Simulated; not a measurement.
Consider the redistribution: `C[N](C)[Ge]([F])([F])[F]` + `BN=C=O` → `O=C=[N][Ge]([F])([F])[F]` + `BN(C)C`.

Program: an electronic-structure code. Geometries: PBE0-D4/def2-TZVP. ΔE: electronic, gas phase. CCSD(T)/CBS adds triple-zeta CCSD(T) − MP2 to the extrapolated MP2 energy (def2 sets, frozen cores). DFT in def2-TZVPP. B3LYP here is the variant with VWN-RPA as its local correlation; programs differ in this. HSE06 is defined as in plane-wave codes. For Ge outer-core shells are correlated without core-valence functions, which leaves a few kJ/mol of doubt a bond. Scalar relativity is left out up to krypton. One conformer a species, not always the lowest.

```tsv
level	ΔE (kJ/mol)	difference from CCSD(T)/CBS
LDA (SPW92)	-60.9	0.2
PBE-D4	-57.9	3.2
revPBE-D4	-58.7	2.4
BLYP-D4	-53.5	7.6
r2SCAN-D4	-59.9	1.2
B97M-V	-62.3	-1.2
PBE0-D4	-59.4	1.7
B3LYP-D4	-54.9	6.2
r2SCAN0-D4	-60.6	0.5
HSE06-D4	-59.5	1.6
BHLYP-D4	-55.8	5.3
CAM-B3LYP-D4	-57.7	3.4
ωB97M-V	-61.3	-0.2
B2PLYP	-60.9	0.2
PBE-QIDH	-63.9	-2.8
revPBE	-58.6	2.5
BLYP	-55.6	5.5
r2SCAN	-60.3	0.8
PBE0	-60.7	0.4
B3LYP	-57.0	4.1
r2SCANh	-60.7	0.4
r2SCAN0	-61.2	-0.1
HSE06	-60.8	0.3
BHLYP	-58.2	2.9
CAM-B3LYP	-59.2	1.9
LC-ωPBE	-61.7	-0.6
RPA@PBE/def2-TZVPP	-66.1	-5.0
HF/def2-SVP	-45.6	15.5
MP2/def2-SVP	-60.7	0.4
CCSD/def2-SVP	-59.8	1.3
CCSD(T)/def2-SVP	-61.3	-0.2
HF/def2-TZVPP	-59.0	2.1
MP2/def2-TZVPP	-65.1	-4.0
SCS-MP2/def2-TZVPP	-64.8	-3.7
CCSD/def2-TZVPP	-65.0	-3.9
CCSD(T)/def2-TZVPP	-66.2	-5.1
HF/def2-QZVPP	-59.5	1.6
SCS-MP2/def2-QZVPP	-62.4	-1.3
HF/CBS(def2)	-59.5	1.6
MP2/CBS(def2)	-59.9	1.2
CCSD(T)/CBS	-61.1	0
```

Largest T1 diagnostic among the species: 0.017.

Leaving LDA and LC-ωPBE aside and taking each functional with its dispersion term where it has one, the values spread over 10.3 kJ/mol, from PBE-QIDH to BLYP-D4. In def2-TZVPP, CCSD(T) changes the Hartree–Fock value by −7.3 kJ/mol (the triples alone add −1.3 kJ/mol) and MP2 changes it by −6.1 kJ/mol.

CCSD(T)/CBS has its own doubt, a few kJ/mol and more with outer-core shells, so smaller differences from it don't rank the levels.

Wall-clock times of runs on species here (6 to 13 atoms): BLYP-D4/def2-TZVPP single point (4 runs), 1.2 to 12 s each on 2 to 4 threads, plus one NVIDIA H100 GPU for one of the runs; PBE0-D4/def2-TZVP vibrational analysis (4 runs), 49 s to 5 min each on 2 to 4 threads, plus one NVIDIA H100 GPU for one of the runs. They ran on AMD EPYC 7R13 or Intel Xeon Platinum 8488C (where recorded). Some hosts and some GPUs were shared, so the times are rough. The program was a development build.
